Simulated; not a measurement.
AuCl, charge -1, doublet, at the geometry of the source list (the multiplicity is a formal guess) (core potentials on Au) (a gas-phase anion, which may not be bound at this level).

The input:
Input:
```yaml
crystal:
  periodic: [false, false, false]
  atoms:
    - {symbol: Au, position_ang: [-0.68490000, -0.60480000, -0.64320000]}
    - {symbol: Cl, position_ang: [0.68490000, 0.60480000, 0.64320000]}
basis:
  gaussian:
    orbitals: def2-SVP
hamiltonian:
  xc: {name: wB97X}
total_charge: -1
magnetization: {spin_polarized: true, initial_magnetization: 1}
```

**Question.** Give the <S^2> at the level WB97X/def2-SVP run with an electronic-structure code.

**Answer.** 0.752

**Question.** Predict the total energy from WB97X/def2-SVP.

**Answer.** -595.8711 Eh

**Question.** Estimate the number of basis functions that WB97X/def2-SVP returns for this input.

**Answer.** 50

A gas-phase anion may not be bound at this level; its values then depend on the basis.
